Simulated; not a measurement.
Basis-set extrapolation for `[F][AlH][CH2][SiH2]S` (PBE0-D4/def2-TZVP geometry, frozen core). Multiplicity 1, RHF reference.

```csv
,def2-TZVPP,def2-QZVPP
HF,-1069.401566,-1069.435885
MP2 correlation,-0.813212,-0.880583
CCSD(T) correlation,-0.897691,not run
```

Energies in hartree. Use E(X) = E(∞) + A·exp(−7.88·√X) for Hartree–Fock and E(X) = E(∞) + B·X^(−2.97) for correlation, with X = 3 and 4, and add CCSD(T) minus MP2 of the smaller set to the MP2 limit.

Problem. What is the CCSD(T) energy at the basis-set limit?

Solution. HF limit: -1069.435885 + (-0.034319) × 0.13774 = -1069.44061. MP2 limit: -0.880583 + (-0.067371) × 0.74074 = -0.93049. Higher-order term: -0.897691 − (-0.813212) = -0.08448. Total: -1070.45558 hartree, 410.4 kJ/mol below CCSD(T)/def2-TZVPP.

Wall-clock times of runs on this molecule (11 atoms): PBE0-D4/def2-TZVPP single point, 2.9 s; CCSD(T)/def2-TZVPP single point, 96 s. They ran on 4 threads of Intel Xeon Platinum 8488C. The hosts were shared, and the program was a development build.
